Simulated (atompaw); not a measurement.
Building the PAW (atompaw) potential for N (PBEsol, non-relativistic).

atompaw 4.2.0.5 was run on this input:

```
N 7
GGA-PBESOL loggrid 1500 logderivrange -3 5 201
2 2 0 0 0 0
2 1 3
0 0 0
c
v
v
2
1.70 1.50 1.65 1.50
y
-0.85
n
y
1.55
n
y
0.05
n
custom polynom gramschmidtortho besselshape
bessel
1.70
1.70
1.70
1.70
1.70
PWSCFOUT
UPFDX 0.0125d0 UPFXMIN -7.d0 UPFZMESH 7.d0
END
```

Command:

```bash
atompaw < N.input > N.log
```

Resulting log (summary file):

```
Completed calculations for N (AE)

 Exchange-correlation type: GGA, Perdew-Burke-Ernzerhof modified (PBEsol)

 Radial integration grid is logarithmic
 r0 =   1.0695298E-03 h =   7.4867086E-03   n =      1500 rmax =   8.0000000E+01

 Non-relativistic calculation

 AEatom converged in  27 iterations
   nz     =   7.00
   delta  =       6.810127500865E-17

 All Electron Orbital energies:
  n  l      occupancy      energy
  1  0      2.0000000E+00 -2.8138724E+01
  2  0      2.0000000E+00 -1.3546412E+00
  2  1      3.0000000E+00 -5.1750711E-01

 Total energy
   Total                    :     -108.41993681295152

 ---
 Completed calculations for N (SC)

 Exchange-correlation type: GGA, Perdew-Burke-Ernzerhof modified (PBEsol)

 Radial integration grid is logarithmic
 r0 =   1.0695298E-03 h =   7.4867086E-03   n =      1500 rmax =   8.0000000E+01

 Non-relativistic calculation

 SCatom converged in   1 iterations
   nz     =   7.00
   delta  =       2.984421432398E-18

 Valence Electron Orbital energies:
  n  l      occupancy      energy
   2  0      2.0000000E+00 -1.3546412E+00
   2  1      3.0000000E+00 -5.1750711E-01

 Total energy
   Total                    :     -108.41993681274921
   Valence                  :      -27.15454997261931

 PAW parameters:
       lmax =            2
         rc =    1.7044534385850476
        irc =          986
   rc_shape =    1.5006303866281363
    rc_vloc =    1.6541356149556994
    rc_core =    1.5006303866281363
   Vloc: truncated form - Vps(r)=A.sin(qr)/r for r<rc
   Projector type: polynomial pseudization + Gram-Schmidt ortho.
   Bessel compensation charge shape zeroed at   1.5006E+00

 Number of basis functions     5
 No.   n  nodes  l      Energy         Cp coeff         Occ
  1    2    1    0   -0.1354641E+01  0.1000000E+01  0.2000000E+01
  2  999    2    0   -0.8500000E+00 -0.2874188E-03  0.0000000E+00
  3    2    0    1   -0.5175071E+00  0.1000000E+01  0.3000000E+01
  4  999    1    1    0.1550000E+01 -0.4963996E-02  0.0000000E+00
  5  999    0    2    0.5000000E-01  0.1000000E+01  0.0000000E+00

 Eigenvalues of overlap operator (in the basis of projectors):
    1        3.96249073E-02
    2        4.45753242E-02
    3        1.19056505E+00
    4        7.67878595E+00
    5        1.03211870E+01

 Orbital leakage outside PAW augmentation regions
   orb  is_core?  %out_of_sphere
   1 0    T           0.00
   2 0    F          22.42
   2 1    F          31.53

 Summary of PAW energies
   Total valence energy     :    -27.15455014947273
   Smooth energy            :     15.50214965425251
   One center               :    -42.65669980372525
   Smooth kinetic           :      8.28423855987383
   Vloc energy              :      4.53798205801627
   Smooth exch-corr         :     -3.77783902322449
   One-center xc            :     -8.89804118014556
```

The run took about 0.21 s on one core of a shared server CPU.
